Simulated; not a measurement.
Stepwise reaction of `O[SiH2]C[SiH2]O` with hydrogen fluoride, as a gas-phase model of exchange steps in deposition or etching. ΔE in kJ/mol.

Gas-phase electronic energies from the program, PBE0-D4/def2-TZVP geometries. CBS: MP2 limit from def2 TZ/QZ plus the TZ coupled-cluster correction, frozen cores. This one scheme is used for every species. Functionals use def2-TZVPP. B3LYP here is the variant with VWN-RPA as its local correlation; programs differ in this. One conformer a species, not always the lowest.

| step | reaction | PBE-D4 | B3LYP-D4 | ωB97M-V | CCSD(T)/CBS |
| --- | --- | --- | --- | --- | --- |
| 1 | `O[SiH2]C[SiH2]O` + H–F → `O[SiH2]C[SiH2]F` + H₂O | -28.0 | -30.6 | -30.6 | -31.1 |

Give the row of step 2, `O[SiH2]C[SiH2]F` + H–F → `F[SiH2]C[SiH2]F` + H₂O. (An estimate is asked.)

Computed: 
| step | reaction | PBE-D4 | B3LYP-D4 | ωB97M-V | CCSD(T)/CBS |
| --- | --- | --- | --- | --- | --- |
| 2 | `O[SiH2]C[SiH2]F` + H–F → `F[SiH2]C[SiH2]F` + H₂O | -43.0 | -45.6 | -45.6 | -45.1 |

By hand: ΔE of the 2 steps together at CCSD(T)/CBS.

(-31.1) + (-45.1) = -76.2 kJ/mol, or -38.1 kJ/mol a step.

In ΔE each step is lower than the one before. All are downhill at CCSD(T)/CBS. PBE-D4 differs from CCSD(T)/CBS by 2.1 to 3.1 kJ/mol a step. Only this route is followed, and other bonds may react first. Isolated molecules leave out the surface, adducts and barriers. Largest T1 diagnostic: 0.011.

Wall-clock times of runs on species here (2 to 13 atoms): B97M-V/def2-TZVPP single point (3 runs), 0.45 to 5.5 s each on 2 to 4 threads; PBE0-D4/def2-TZVP relaxation (5 runs), 0.76 to 56 s each on 2 to 4 threads, plus one NVIDIA H100 GPU for one of the runs. They ran on various AMD EPYC and Arm Neoverse processors (where recorded). Some hosts and some GPUs were shared, so the times are rough. The program was a development build.
